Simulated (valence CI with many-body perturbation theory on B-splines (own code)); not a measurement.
E1 transitions of Cn⁹⁹⁺

Computed by configuration interaction combined with many-body perturbation theory (CI+MBPT): three valence electrons over a frozen Dirac-Fock core [Ne], radial functions for each j: 11 s, 11 p, 10 d, 8 f, 5 g, 2 h, with the one-electron correlation potential Σ1 (screened to all orders), the two-electron term Σ2, the three-electron term Σ3, Breit, model QED; selected single and double excitations, second order for the rest, scaled by the run's own slope (own B-spline code, finite nucleus).

The last digits are not significant, and no measured levels were compared; by estimate large intervals hold to a few tenths of a per cent, small ones and those within an open d or f shell to about a per cent. The start configuration was taken from a lighter ion of the sequence.

Lines 1 to 50 of 575 in falling wavelength, among levels below 855.43 Ry, chosen from the strongest by gf and those to the six lowest levels. Wavelengths and rates use the calculated energies. Electric multipoles are in the length gauge with retardation, E1 and E2 with the static RPA response of the core. Weak lines are less certain than strong ones. Lines between different terms over intervals too small for the method are left out, as are lines whose strength nearly cancels. The highest levels of a list are the least certain.

Levels are named by their leading jj configuration (3d3/2^4 stands for four electrons in 3d with j = 3/2), which in mixed levels can hold well under half, so a name can repeat and another be missing. Letters in brackets count levels of one name in rising energy.

```csv
λ vac (Å),Upper,Lower,A (s⁻¹),log gf,Branch %
70.89,(3s 3p1/2 4f7/2) J=5/2,(3s 3p1/2 4d5/2) J=3/2,3.57e+10,-0.79,0.0
68.32,(3s^2 4f7/2) J=7/2,(3s^2 4d5/2) J=5/2,5.58e+10,-0.51,0.0
67.75,(3s 3p1/2 4f7/2) J=9/2,(3s 3p1/2 4d5/2) J=7/2,7.06e+10,-0.31,0.0
67.22,(3s 3p1/2 4f7/2) J=7/2 [a],(3s 3p1/2 4d5/2) J=5/2 [a],6.83e+10,-0.43,0.0
66.41,(3s 3p1/2 4f7/2) J=7/2 [b],(3s 3p1/2 4d5/2) J=5/2 [b],6.58e+10,-0.46,0.0
46.12,(3s 3p1/2 3p3/2) J=3/2 [a],(3s^2 3p3/2) J=3/2,3.86e+09,-2.31,0.2
42.69,(3s 3p1/2 4f5/2) J=7/2,(3s^2 4f5/2) J=5/2,1.43e+11,-0.50,0.0
41.90,(3s 3p1/2 3d3/2) J=3/2 [a],(3s 3p1/2 3p3/2) J=3/2 [b],2.88e+09,-2.52,0.9
41.57,(3s 3p1/2 4d5/2) J=7/2,(3s^2 4d5/2) J=5/2,1.44e+11,-0.53,0.0
41.19,(3s 3p1/2 3p3/2) J=5/2,(3s^2 3p3/2) J=3/2,3.98e+10,-1.22,64.7
40.47,(3p1/2^2 4f5/2) J=5/2,(3p1/2^2 4d3/2) J=3/2,3.39e+11,-0.30,0.0
40.18,(3p1/2 3d5/2^2) J=9/2,(3s 3d5/2^2) J=7/2,6.88e+10,-0.78,1.2
39.41,(3s 3p1/2 4f5/2) J=5/2 [a],(3s 3p1/2 4d3/2) J=3/2 [a],3.09e+11,-0.36,0.0
38.93,(3s 3p1/2 4f5/2) J=5/2 [b],(3s 3p1/2 4d3/2) J=3/2 [b],2.71e+11,-0.43,0.0
38.87,(3s 3p1/2 4f5/2) J=7/2,(3s 3p1/2 4d3/2) J=5/2,1.87e+11,-0.47,0.0
38.72,(3s 3p1/2 3d3/2) J=3/2 [a],(3s 3p1/2 3p3/2) J=5/2,4.12e+09,-2.43,1.3
38.33,(3s^2 4f5/2) J=5/2,(3s^2 4d3/2) J=3/2,4.00e+11,-0.28,0.0
38.11,(3s 3p1/2 3p3/2) J=3/2 [b],(3s^2 3p3/2) J=3/2,6.51e+10,-1.25,0.3
37.85,(3s 3p1/2^2) J=1/2,(3s^2 3p1/2) J=1/2,1.03e+11,-1.35,100.0
37.40,(3p1/2^2 4d5/2) J=5/2,(3s 3p1/2 4d5/2) J=3/2,3.70e+11,-0.33,0.1
37.39,(3s 3p1/2 3d3/2) J=5/2,(3s 3p1/2 3p3/2) J=3/2 [b],2.89e+10,-1.44,26.2
37.04,(3p1/2^2 3p3/2) J=3/2,(3s 3p1/2 3p3/2) J=3/2 [b],9.27e+10,-1.12,0.7
36.37,(3p1/2 3d5/2^2) J=7/2,(3s 3d5/2^2) J=9/2,9.64e+10,-0.82,1.6
36.22,(3p1/2 3d3/2 3d5/2) J=7/2 [b],(3s 3d3/2 3d5/2) J=9/2,8.70e+10,-0.86,0.1
35.99,(3p1/2^2 4f5/2) J=5/2,(3s 3p1/2 4f5/2) J=7/2,1.34e+11,-0.81,0.0
35.92,(3p1/2^2 4d5/2) J=5/2,(3s 3p1/2 4d5/2) J=7/2,1.34e+11,-0.81,0.0
35.75,(3p1/2^2 4d3/2) J=3/2,(3s 3p1/2 4d3/2) J=1/2,2.23e+11,-0.77,0.0
35.55,(3p1/2^2 4d3/2) J=3/2,(3s 3p1/2 4d3/2) J=3/2 [b],1.78e+11,-0.87,0.0
35.18,(3s 3p1/2 3d3/2) J=3/2 [a],(3s 3p1/2 3p3/2) J=3/2 [a],2.37e+10,-1.75,7.5
35.14,(3s 3p1/2 3p3/2) J=1/2,(3s^2 3p3/2) J=3/2,7.40e+10,-1.56,0.0
34.84,(3s 3p1/2 3d3/2) J=5/2,(3s 3p1/2 3p3/2) J=5/2,2.20e+10,-1.62,20.0
34.60,(3p1/2 3p3/2 3d5/2) J=7/2 [a],(3s 3p3/2 3d5/2) J=9/2,1.12e+11,-0.79,0.1
34.53,(3p1/2^2 3p3/2) J=3/2,(3s 3p1/2 3p3/2) J=5/2,1.38e+11,-1.01,1.0
34.32,(3p1/2^2 3d5/2) J=5/2,(3s 3p1/2 3d5/2) J=7/2,1.52e+11,-0.79,4.8
34.12,(3p1/2 3p3/2 3d5/2) J=9/2,(3s 3p3/2 3d5/2) J=9/2,7.88e+10,-0.86,0.2
33.09,(3s 3p1/2 4d5/2) J=5/2 [b],(3s 3p1/2 4p3/2) J=3/2 [b],7.36e+11,-0.14,0.1
32.91,(3s 3p1/2 4d5/2) J=5/2 [a],(3s 3p1/2 4p3/2) J=3/2 [a],8.86e+11,-0.06,0.1
32.61,(3s^2 4d5/2) J=5/2,(3s^2 4p3/2) J=3/2,9.88e+11,-0.02,0.1
32.50,(3s 3p1/2 4d5/2) J=7/2,(3s 3p1/2 4p3/2) J=5/2,7.42e+11,-0.03,0.1
32.37,(3s 3p1/2 4d5/2) J=5/2 [b],(3s 3p1/2 4p3/2) J=5/2,1.98e+11,-0.73,0.0
32.24,(3s 3p1/2 4d5/2) J=3/2,(3s 3p1/2 4p3/2) J=1/2,7.85e+11,-0.31,0.1
32.21,(3s 3p1/2 3d3/2) J=1/2,(3s 3p1/2 3p3/2) J=3/2 [b],5.59e+09,-2.76,0.0
32.05,(3s 3p1/2 4d5/2) J=3/2,(3s 3p1/2 4p3/2) J=3/2 [b],3.52e+11,-0.66,0.1
31.98,(3p1/2^2 4d5/2) J=5/2,(3p1/2^2 4p3/2) J=3/2,5.26e+11,-0.31,0.1
31.69,(3p1/2^2 3p3/2) J=3/2,(3s 3p1/2 3p3/2) J=3/2 [a],2.09e+10,-1.90,0.2
30.18,(3s 3p1/2 3d3/2) J=3/2 [b],(3s 3p1/2 3p3/2) J=3/2 [b],1.89e+09,-2.99,0.0
28.49,(3s 3p1/2 3d3/2) J=3/2 [b],(3s 3p1/2 3p3/2) J=5/2,3.39e+10,-1.78,0.0
28.09,(3s 3p1/2 3d3/2) J=1/2,(3s 3p1/2 3p3/2) J=3/2 [a],1.36e+10,-2.49,0.0
14.69,(3p1/2 3d5/2^2) J=9/2,(3s 3d3/2 3d5/2) J=7/2 [b],5.56e+11,-0.74,10.0
14.63,(3p3/2 3d5/2^2) J=5/2 [a],(3p3/2^2 3d5/2) J=3/2,8.82e+11,-0.77,0.6
```

Task: How does gf follow from A for the line at 32.24 Å?

Result: gf = 1.4992 × (2J+1)_upper × A / σ², with σ = 3101457 cm⁻¹ and 2J+1 = 4: gf = 0.490.

Time and hardware: the run behind this took 93 s (wall time) on one thread of Intel Xeon Platinum 8259CL (Skylake/Cascade Lake). The host was shared with other jobs.
